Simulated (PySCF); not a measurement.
The PySCF input:
```python
from pyscf import gto, scf, dft

mol = gto.Mole()
mol.atom = '''
    C    -0.19495187    0.15685852    1.40366555
    C    -0.00119422    0.08240982    0.04378401
    H    -0.29377985    1.10630927    1.89854694
    H    -0.25392347   -0.72596582    2.01373916
    C     0.07590634    1.21165371   -0.74090455
    H     0.22795896    1.14765059   -1.80292646
    H    -0.01487156    2.19324052   -0.31204544
    C     0.11066686   -1.26726994   -0.61376699
    H     0.38726064   -2.03093733    0.10821526
    H    -0.84735425   -1.54391310   -1.05326649
    H     0.85214687   -1.24829667   -1.40893108
'''
mol.basis = 'sto-3g'
mol.spin = 1
mol.verbose = 4
mol.build()

mf = dft.UKS(mol)
mf.xc = 'wb97x'
mf.kernel()
```

Question: What does this run give for the number of basis functions, nuclear repulsion energy, HOMO energy, <S^2>, Mulliken (on the basis functions themselves) charges in atom order, total energy?

Answer: 
```yaml
number_of_basis_functions: 27
nuclear_repulsion_energy: 113.3550 Eh
HOMO energy: -6.20 eV
"<S^2>": 0.820
Mulliken (on the basis functions themselves) charges in atom order: C1 -0.15, C2 -0.01, H3 0.07, H4 0.07, C5 -0.15, H6 0.07, H7 0.07, C8 -0.23, H9 0.08, H10 0.08, H11 0.08
total_energy: -154.6471 Eh
```

These values belong to the state on which the SCF converged, which isn't shown to be the lowest.
